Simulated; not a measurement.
Correlation energies from several functionals, in hartree. Species: Lr2+ [Rn] 5f14 7s1; Cn [Rn] 5f14 6d10 7s2. All-electron calculation, non-relativistic Kohn-Sham, exchange-only LDA, spin-polarised, spherical densities, point nucleus. Program: a radial shooting solver on a logarithmic mesh with Libxc functionals. Every spin shell is full or empty, so the densities are truly spherical. Functionals are evaluated on that one density, not self-consistently.

functional     Lr2+       Cn
PW92        -11.004  -12.201
VWN5        -11.047  -12.248
Wigner      -5.4787  -6.0860
Chachiyo    -10.895  -12.082
LYP         -5.6491  -6.2563
P86         -7.4133  -8.2904
PW91        -7.0890  -7.9206
AM05        -10.429  -11.578
OP (B88)    -5.5718  -6.1727
revTPSS     -6.6674  -7.4633
SCAN        -6.6982  -7.4754
B95         -8.3078  -9.2830
Tao-Mo      -6.5107  -7.2878

Run times: two timed runs behind this took 0.33 s of wall time each, on one thread (processor not recorded).
